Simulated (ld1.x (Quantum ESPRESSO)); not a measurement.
Building the ultrasoft potential for Cs (PBEsol, scalar-relativistic).

```
Element                 : Cs
Generator               : ld1.x (Quantum ESPRESSO) 7.5
Type                    : ultrasoft
Functional              : PBEsol
Relativity              : scalar-relativistic
Frozen core             : [Kr] 4d10
Valence charge          : 9
Reference configuration : 5s2 5p6 5d0 6s0 6p0 (charge +1)
Partial waves           : 5s (bound): rcut 2.60, rcutus 2.90 bohr; 6s (bound, empty): rcut 2.60, rcutus 2.90 bohr; 5p (bound): rcut 3.20, rcutus 4.10 bohr; 6p (bound, empty): rcut 3.20, rcutus 4.10 bohr; 5d (bound, empty): rcut 3.00, rcutus 3.50 bohr; 5d channel at 4.3 Ry: rcut 3.00, rcutus 3.50 bohr
Local potential         : all-electron potential smoothed inside 2.40 bohr (lloc = -1)
Core correction         : none
Augmentation charge     : built from norm-conserving waves at rcut, not smoothed further
```

What the tests gave:

| Item | Value |
| --- | --- |
| Configuration tests | test run stopped at test 5 of 7 (negative rho), 3 before it not solved; not counted: 5s2 5p6 5d0 6s1 6p0 (an occupied level unbound or not found, printed error -1.7 eV); 5s2 5p6 5d0 6s0.5 6p0 (an occupied level unbound or not found, printed error -452 meV); 5s2 5p6 5d0.5 6s0.5 6p0 (an occupied level unbound or not found, printed error -1.1 eV) |
| Lowest eigenvalue of the overlap operator | -0.68 (p channel); it is negative, so in a basis up to 400 Ry S is not positive definite and the file is unfit for use |

A Bessel basis up to 400 Ry misses an occupied level by 1.81 Ry, so cutoffs and ghosts were not judged. Its overlap operator is not positive definite in a basis up to 400 Ry (lowest eigenvalue p -0.68), so the file is unfit for use: the generalised eigenproblem breaks down once the basis is large enough, and its test numbers describe a broken file.

Generation and tests took about 8.1 s on one core of a shared server CPU.
